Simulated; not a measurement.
```yaml
crystal:
  periodic: [false, false, false]
  atoms:
    - {symbol: C, position_ang: [1.955529, -0.811765, -0.972997]}
    - {symbol: Ti, position_ang: [-0.049204, -1.164713, -0.644593]}
    - {symbol: Cl, position_ang: [0.344582, -3.255646, 0.009223]}
    - {symbol: Cl, position_ang: [-1.138159, -1.422919, -2.536863]}
    - {symbol: O, position_ang: [-0.135292, 0.868568, -0.776935]}
    - {symbol: Xx, position_ang: [-0.587165, 1.768122, -0.026024]}
    - {symbol: C, position_ang: [-1.173251, 1.541375, 1.218611]}
    - {symbol: C, position_ang: [-1.322805, 0.248511, 1.674960]}
    - {symbol: O, position_ang: [-0.941922, -0.794805, 1.055653]}
    - {symbol: H, position_ang: [2.408833, -1.707268, -1.398169]}
    - {symbol: H, position_ang: [2.396741, -0.605078, 0.008475]}
    - {symbol: H, position_ang: [2.077233, 0.049703, -1.629425]}
    - {symbol: H, position_ang: [-0.511348, 2.795965, -0.398707]}
    - {symbol: H, position_ang: [-1.535018, 2.370528, 1.808770]}
    - {symbol: H, position_ang: [-1.810653, 0.068721, 2.637423]}
basis:
  gaussian: {orbitals: def2-mTZVP}
magnetization: {spin_polarized: true, initial_magnetization: 2}
hamiltonian: {xc: {name: wPBEh}}
output: {forces: true}
```

```sh
$ dft run in.yaml --threads 5 --pin off --events-out ev --progress --plain --max-ram 66560MiB --backend cpu
```

Shortened log:

```
Error: YAML parse error: error: line 9 column 16: `Xx` is not an element symbol (H … Og, case-exact)
 7 |     - {symbol: Cl, position_ang: [-1.138159, -1.422919, -2.536863]}
 8 |     - {symbol: O, position_ang: [-0.135292, 0.868568, -0.776935]}
 9 |     - {symbol: Xx, position_ang: [-0.587165, 1.768122, -0.026024]}
10 |     - {symbol: C, position_ang: [-1.173251, 1.541375, 1.218611]}
11 |     - {symbol: C, position_ang: [-1.322805, 0.248511, 1.674960]}
```

Something in this input is off. What?

An element symbol is wrong. The input was rejected before any iteration.
